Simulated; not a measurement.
# A barrier at the coupled-cluster level

Start structure (BH$_{5}$O$_{2}$F$_{2}$, closed shell), relaxed at PBE0-D4/def2-TZVP:

```csv
atom,x (Å),y (Å),z (Å)
B1,-1.0392,0.1128,-0.0520
H2,-1.0491,0.7385,0.9611
O3,-0.3399,-1.0745,-0.0701
O4,-1.6980,0.4586,-1.1780
H5,1.9868,0.6182,0.5053
F6,1.7638,1.4028,0.0416
H7,1.0208,-1.1153,0.7212
F8,1.8730,-0.9349,1.1206
H9,-0.3653,-1.5071,-0.9311
H10,-2.1529,1.3009,-1.1186
```

The step: BH₃O₂ ([OH][BH][OH]) + HF + HF → BH₂O₂F ([OH][B]([OH])[F]) + HF + H₂; bonds formed: B1–F6, H2–H7, H5–F8; bonds broken: B1–H2, H5–F6, H7–F8. Basis: def2-TZVPP and def2-QZVPP; cores frozen in the correlated methods. Extrapolation: Hartree–Fock as exp(−7.88 √X), correlation as X^−2.97. Energies below are by CCSD(T) at an estimated basis limit (MP2 extrapolated from triple and quadruple zeta, plus CCSD(T) − MP2 in triple zeta).

Q: What are the electronic barrier and the energy of the step, from the start structure to the end structure? (Judge from chemistry; the value comes from the calculation.)

A: Computed: Barrier 36.58 kcal/mol; step energy -16.56 kcal/mol (downhill); reverse barrier, their difference, 53.15 kcal/mol. Barrier and step energy count from the start structure, the reverse barrier from the end structure.

The saddle point: One imaginary mode of 1169i cm⁻¹.
```csv
pair,start (Å),saddle (Å),end (Å)
B1–F6,3.09,1.62,1.35
H2–H7,2.79,1.00,0.75
H5–F8,1.67,1.16,0.93
B1–H2,1.19,1.35,3.08
H5–F6,0.94,1.12,1.82
H7–F8,0.96,1.16,2.67
```

Zero-point energy (harmonic, PBE0-D4): ZPE is 42.82 kcal/mol at the start and 39.63 kcal/mol at the saddle, so the barrier goes from 36.58 to 33.39 kcal/mol.

No T1 diagnostic of these runs exceeds 0.013.

Labels in which every atom is bracketed show which atoms are joined, not bond orders.

For scale, one of the runs: CCSD(T)/def2-TZVPP, 225 basis functions, launched by `dft run in.yaml --threads 4 --pin off --events-out ev --progress --plain --max-ram 9574MiB`. Time: 2.7 min of wall clock on 4 CPU threads of an Intel Xeon; the host was shared. Peak host memory: 4.2 GiB.
